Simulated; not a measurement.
Reactions of `C[S][Ge][OH]`.

Calculated with an electronic-structure code (gas phase, PBE0-D4/def2-TZVP geometries, no zero-point term in ΔE). CCSD(T)/CBS is the MP2 limit (def2-TZVPP, def2-QZVPP) plus CCSD(T) − MP2 in def2-TZVPP, frozen cores. This one scheme is used for every species. For Br, Ge outer-core shells are correlated without core-valence functions, which leaves a few kJ/mol of doubt a bond. Scalar relativity is left out up to krypton. One conformer a species, not always the lowest.

Task: Order these by ΔE at CCSD(T)/CBS, lowest first. (Estimate.)
A. `C[S][Ge][OH]` + CH₃OH → `C[O][Ge][OH]` + CH₃SH
B. `C[S][Ge][OH]` + `O[Si](O)(F)F` → `CO[Si](O)(F)F` + `[OH][Ge][SH]`
C. `C[S][Ge][OH]` + HBr → `[OH][Ge][Br]` + CH₃SH
D. `C[S][Ge][OH]` + H₂S → `C[S][Ge][SH]` + H₂O

Result: C (-41.0 kJ/mol), D (-20.5 kJ/mol), A (+3.5 kJ/mol), B (+43.6 kJ/mol).

Largest T1 diagnostic: 0.015, for `C[O][Ge][OH]`.

Wall-clock times of runs on species here: PBE0-D4/def2-TZVP vibrational analysis (9 runs), 0.8 s to 2.1 min each. They ran on 2 to 4 threads of various AMD EPYC, Arm Neoverse and Intel Xeon processors (where recorded). Some shared hosts; development build.
